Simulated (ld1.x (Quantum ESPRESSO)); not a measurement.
**Cutoff test, As, TM**

arsenic, norm-conserving Troullier–Martins (Kleinman–Bylander form), made with ld1.x (Quantum ESPRESSO) 7.5 (LDA (PZ), scalar-relativistic). Core [Ne] 3s2, reference 3p6 3d10 4s1.5 4p3.5. Waves: 4s (bound): rc 1.40 bohr; 3d (bound): rc 1.25 bohr; 4f channel at 0.4 Ry: rc 1.15 bohr; 3p (bound): rc 0.55 bohr. Local part: the p channel. Core correction: a·sin(br)/r model core, default radius (core density twice the valence density).

Occupied shells without a wave of their own: 4p. They enter only through the test configuration that unscreens the potential, and ld1.x also counts them in the model core charge.

The pseudo-atom Hamiltonian at the reference potential is diagonalised in spherical Bessel functions j_l(qr) that vanish at 20 bohr, with q² up to the cutoff. All-electron valence levels (Ry): 4s -1.1139, 3d -3.0665, 3p -9.8680, 4p -0.4168.

Q: How do the lowest levels (Ry) of each channel move with the cutoff, and are there ghosts?

A:

```csv
cutoff (Ry),s #1,s #2,d #1,d #2,f #1,p #1,p #2,p #3,Σ f·Δε (mRy)
8,-1.0677,-0.0394,0.0596,0.1250,0.1143,-2.1338,-0.0245,0.0695,79113.7
18,-2.4845,-1.0793,0.0506,0.1012,0.1143,-4.8308,-0.1246,0.0478,62474.0
35,-8.9120,-1.1091,-0.0683,0.0713,0.1143,-7.8626,-0.2741,0.0356,42526.5
55,-10.9867,-1.1131,-0.7259,0.0653,0.1143,-9.2505,-0.3649,0.0307,27298.4
90,-11.1822,-1.1138,-2.3673,0.0632,0.1143,-9.8102,-0.4132,0.0284,7356.7
140,-11.2032,-1.1139,-3.0363,0.0627,0.1143,-9.8379,-0.4171,0.0282,486.5
230,-11.2418,-1.1139,-3.0657,0.0627,0.1143,-9.8638,-0.4184,0.0282,32.5
400,-11.2437,-1.1139,-3.0665,0.0627,0.1143,-9.8678,-0.4187,0.0281,0.0
```

Result: ghost state, extra bound levels that the all-electron valence spectrum of the same l lacks: s at -153.0 eV (a true bound ghost makes a file unfit for plane-wave use); 10 mRy is reached at 300 Ry and 1 mRy at over 300 Ry.

Note: ghost state, extra bound levels that the all-electron valence spectrum of the same l lacks: s at -153.0 eV. A true bound ghost makes a file unfit for plane-wave use. ld1.x takes every shell without a wave as core, so the model core holds the 4p electrons as well and exchange and correlation see them twice. This cancels in the reference configuration, but the file is broken for other ones, and its errors say nothing about a proper core correction. Its largest configuration-test error is -2296 meV.

Time and hardware: the calculation behind this needed 1.9 s of wall time on one thread (processor not recorded).
